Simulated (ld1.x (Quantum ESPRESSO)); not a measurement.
**Pseudopotential generation for Np: TM, PBEsol, scalar-relativistic.**

ld1.x (Quantum ESPRESSO) 7.5 was run on this input:

```
&input
   title='Np', zed=93., rel=1, dft='PBESOL', iswitch=3,
   config='[Rn] 5f4 6d1 7s2 7p0',
   nld=4, rlderiv=4.55, eminld=-6.0, emaxld=5.0, deld=0.02
 /
 &inputp
   pseudotype=2, tm=.true., lloc=0,
   nlcc=.true., rcore=1.05,
   file_pseudopw='Np.UPF', file_wfcaegen='ae.wfc', file_wfcncgen='nc.wfc', file_beta='beta', file_chi='chi'
 /
4
6P  2  1   6.00   0.00  2.75  2.75  0.0
6D  3  2   1.00   0.00  4.20  4.20  0.0
5F  4  3   4.00   0.00  1.75  1.75  0.0
6S  1  0   2.00   0.00  1.70  1.70  0.0
 &test
   configts(1)='5f4 6s2 6p6 6d1 7s2 7p0'
 /
```

Command:

```bash
ld1.x < Np.in > Np.out
```

The program printed (shortened: banner, matrices, multipoles, cross overlaps and the repeated all-electron block are left out):

```
Program LD1 v.7.5
     --------------------------- All-electron run ----------------------------

     Np
     scalar relativistic calculation

     atomic number is 93.00
     dft =PBESOL   lsd =0 sic =0 latt =0  beta=0.20 tr2=1.0E-14
     Exchange-correlation= PBESOL
                           (   1   4  10   8   0   0   0)
     mesh =1293 r(mesh) = 101.23054 a.u. xmin = -7.00 dx = 0.01250
     1 Ry =  13.60569312 eV, c = 137.03599908

     n l     nl                  e(Ry)          e(Ha)          e(eV)
     1 0     1S 1( 2.00)     -8760.4437     -4380.2218   -119191.9081
     2 0     2S 1( 2.00)     -1644.8468      -822.4234    -22379.2806
     2 1     2P 1( 6.00)     -1360.3937      -680.1968    -18509.0990
     3 0     3S 1( 2.00)      -416.8312      -208.4156     -5671.2777
     3 1     3P 1( 6.00)      -338.1362      -169.0681     -4600.5777
     4 0     4S 1( 2.00)      -106.9574       -53.4787     -1455.2301
     4 1     4P 1( 6.00)       -81.2783       -40.6392     -1105.8482
     3 2     3D 1(10.00)      -271.2564      -135.6282     -3690.6316
     5 0     5S 1( 2.00)       -23.9584       -11.9792      -325.9705
     5 1     5P 1( 6.00)       -15.9693        -7.9846      -217.2730
     4 2     4D 1(10.00)       -55.9153       -27.9577      -760.7670
     6 0     6S 1( 2.00)        -3.6758        -1.8379       -50.0125
     5 2     5D 1(10.00)        -7.6886        -3.8443      -104.6083
     4 3     4F 1(14.00)       -29.1675       -14.5838      -396.8444
     6 1     6P 1( 6.00)        -1.7648        -0.8824       -24.0120
     5 3     5F 1( 4.00)        -0.3153        -0.1577        -4.2899
     6 2     6D 1( 1.00)        -0.1680        -0.0840        -2.2863
     7 0     7S 1( 2.00)        -0.3188        -0.1594        -4.3368
     7 1     7P 1( 0.00)        -0.0817        -0.0408        -1.1113

     final scf error:  4.9E-15 reached in  30 iterations

     Etot =  -57520.701257 Ry,  -28760.350628 Ha, -782609.009521 eV

     Ekin =   68058.471910 Ry,   34029.235955 Ha,  925982.683226 eV
     Encl = -145994.974436 Ry,  -72997.487218 Ha,-1986362.819678 eV
     Eh   =   21364.288737 Ry,   10682.144368 Ha,  290675.956344 eV
     Exc  =    -948.487467 Ry,    -474.243734 Ha,  -12904.829414 eV

     normalization and overlap integrals

     s(1S/1S) =  1.000000  <r> =   0.0134  <r2> =    0.0003  r(max) =   0.0080
     s(2S/2S) =  1.000000  <r> =   0.0563  <r2> =    0.0038  r(max) =   0.0476
     s(2P/2P) =  1.000000  <r> =   0.0527  <r2> =    0.0034  r(max) =   0.0410
     s(3S/3S) =  1.000000  <r> =   0.1454  <r2> =    0.0242  r(max) =   0.1343
     s(3P/3P) =  1.000000  <r> =   0.1500  <r2> =    0.0261  r(max) =   0.1377
     s(4S/4S) =  1.000000  <r> =   0.3146  <r2> =    0.1116  r(max) =   0.2989
     s(4P/4P) =  1.000000  <r> =   0.3395  <r2> =    0.1308  r(max) =   0.3222
     s(3D/3D) =  1.000000  <r> =   0.1365  <r2> =    0.0218  r(max) =   0.1127
     s(5S/5S) =  1.000000  <r> =   0.6524  <r2> =    0.4756  r(max) =   0.6172
     s(5P/5P) =  1.000000  <r> =   0.7354  <r2> =    0.6068  r(max) =   0.6907
     s(4D/4D) =  1.000000  <r> =   0.3521  <r2> =    0.1426  r(max) =   0.3222
     s(6S/6S) =  1.000000  <r> =   1.4352  <r2> =    2.3010  r(max) =   1.3230
     s(5D/5D) =  1.000000  <r> =   0.8616  <r2> =    0.8429  r(max) =   0.7826
     s(4F/4F) =  1.000000  <r> =   0.3474  <r2> =    0.1411  r(max) =   0.2808
     s(6P/6P) =  1.000000  <r> =   1.7810  <r2> =    3.5740  r(max) =   1.5760
     s(5F/5F) =  1.000000  <r> =   1.4115  <r2> =    2.5080  r(max) =   1.0176
     s(6D/6D) =  1.000000  <r> =   3.2369  <r2> =   12.6410  r(max) =   2.3511
     s(7S/7S) =  1.000000  <r> =   3.9788  <r2> =   17.9021  r(max) =   3.4209
     s(7P/7P) =  1.000000  <r> =   6.0062  <r2> =   41.6263  r(max) =   4.8545

     ------------------------ End of All-electron run ------------------------

     --------------------- Generating NC pseudopotential ---------------------

      Generating local pot.: lloc=0, matching radius rcloc =   1.7000

      Computing core charge for nlcc:

       r > 1.06 : true rho core
       r < 1.06 : rho core = a sin(br)/r    a=  27.24  b=   2.51

      Integrated core pseudo-charge :  17.09

      Wfc   6P  rcut= 2.766  Using Troullier-Martins method

      Wfc   6D  rcut= 4.231  Using Troullier-Martins method

      Wfc   5F  rcut= 1.764  Using Troullier-Martins method

     ------------------- End of pseudopotential generation -------------------

     Computing logarithmic derivative in   4.53203
     Computing logarithmic derivative in   4.53203
     Computing the partial wave expansion
       no projector for channel:   0
     R is outside the sphere for l=    1 j= 0.00
     R is outside the sphere for l=    2 j= 0.00
     R is outside the sphere for l=    3 j= 0.00

     ---------------------- Testing the pseudopotential ----------------------

     Np
     scalar relativistic calculation

     atomic number is 93.00   valence charge is 15.00
     dft =PBESOL   lsd =0 sic =0 latt =0  beta=0.20 tr2=1.0E-14
     mesh =1293 r(mesh) = 101.23054 xmin = -7.00 dx = 0.01250

     n l     nl             e AE (Ry)        e PS (Ry)    De AE-PS (Ry)
     4 3     5F   1( 4.00)       -0.31530       -0.31530       -0.00000
     1 0     6S   1( 2.00)       -3.67585       -3.67586        0.00002
     2 1     6P   1( 6.00)       -1.76485       -1.76485        0.00000
     3 2     6D   1( 1.00)       -0.16804       -0.16804        0.00000
     2 0     7S   1( 2.00)       -0.31875       -0.32965        0.01090  !
     3 1     7P   1( 0.00)       -0.08168       -0.08498        0.00331

     eps = 2.8E-15  iter = 19

     Etot =  -57520.701257 Ry,  -28760.350628 Ha, -782609.009521 eV
     Etotps =  -154.673260 Ry,     -77.336630 Ha,   -2104.436903 eV

     Ekin =      62.013017 Ry,      31.006508 Ha,     843.730075 eV
     Encl =    -245.336448 Ry,    -122.668224 Ha,   -3337.972429 eV
     Ehrt =     105.805411 Ry,      52.902706 Ha,    1439.555955 eV
     Ecxc =     -50.778790 Ry,     -25.389395 Ha,    -690.880640 eV
     (Ecc =     -31.566288 Ry,     -15.783144 Ha,    -429.481230 eV)
     Epseu=     -26.376449 Ry,     -13.188224 Ha,    -358.869864 eV

     ---------------------- End of pseudopotential test ----------------------
```

ld1.x takes every shell without a wave as core, so the model core holds the 7s electrons as well and exchange and correlation see them twice. This cancels in the reference configuration, but the file is broken for other ones, and its errors say nothing about a proper core correction.

Generation and configuration tests took about 3 s on one core of a shared server CPU.
